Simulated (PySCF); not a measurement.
**Electric field gradients and quadrupole coupling constants**

Species: C6H12OSi.
Cartesian coordinates in Å at the GFN2-xTB level; atoms count from 1:
```
atom  x, y, z in Å
C1     1.7714    1.1710    0.9700
C2     0.8275    0.9788    0.0839
C3     0.2744    0.1699   -1.0003
C4    -0.1746   -1.2539   -0.7546
C5     0.9966   -2.2243   -0.8755
C6    -0.4916    1.3640   -0.4299
Si7   -2.0174    1.1695    0.6701
O8    -1.6604    0.3787    2.0460
H9     1.7299    1.9821    1.6810
H10    2.6485    0.5443    1.0105
H11    0.7124    0.3101   -1.9855
H12   -0.9476   -1.5190   -1.4810
H13   -0.6113   -1.3335    0.2418
H14    1.7644   -1.9778   -0.1459
H15    0.6672   -3.2459   -0.7013
H16    1.4382   -2.1704   -1.8686
H17   -0.5096    2.2379   -1.0722
H18   -2.5027    2.5210    0.9661
H19   -3.0326    0.3055    0.0837
H20   -0.8878    0.6030    2.5586
```

Field gradients from the PBE0/pcSseg-1 density (PySCF, non-relativistic), principal values in atomic units, ordered |Vxx| ≤ |Vyy| ≤ |Vzz|:

```json
{"atom": "O8", "Vxx": "-0.3895", "Vyy": "-1.1150", "Vzz": "1.5045"}
```

Problem. Find the asymmetry η = (Vxx − Vyy)/Vzz and the couplings χ = eQV/h (234.96 MHz × Q in barn × V in au), with Q(17O) = −0.0256 b.

Solution. 
```csv
atom,environment,nucleus,η,χzz (MHz),χxx (MHz),χyy (MHz)
O8,silanol oxygen,17O,0.48,-9.05,2.34,6.71
```

Problem. What is Vzz at O8 in SI units (1 au = 9.71736 × 10²¹ V/m²)?

Solution. 1.5045 au = 14.620 × 10²¹ V/m².

Problem. What couplings would deuterons (Q(2H) = 0.00286 b) have in place of the hydrogens, at this geometry?

Solution. 
```csv
atom,bonded to,bond length (Å),Vzz (au),η,χzz (kHz)
H9,C1,1.079,0.3339,0.05,224
H10,C1,1.079,0.3352,0.05,225
H11,C3,1.087,0.3153,0.08,212
H12,C4,1.093,0.3019,0.02,203
H13,C4,1.091,0.2979,0.04,200
H14,C5,1.087,0.3156,0.02,212
H15,C5,1.087,0.3164,0.02,213
H16,C5,1.088,0.3141,0.02,211
H17,C6,1.085,0.3263,0.06,219
H18,Si7,1.466,0.1573,0.02,106
H19,Si7,1.456,0.1657,0.01,111
H20,O8,0.954,0.5096,0.06,342
```

One conformer (not necessarily the lowest) at the GFN2-xTB geometry, without solvent, vibrations or thermal averaging. GFN2-xTB bond lengths can be off by several hundredths of an ångström, more for odd bonds, and the gradients follow them. The basis is small and wasn't made for field gradients, so the couplings can be 20 % off.

The run behind these numbers computed NMR shieldings as well. Time: 63 s wall; peak memory 0.91 GiB. Hardware: an Arm Neoverse N1 with one thread, no GPU, shared host.
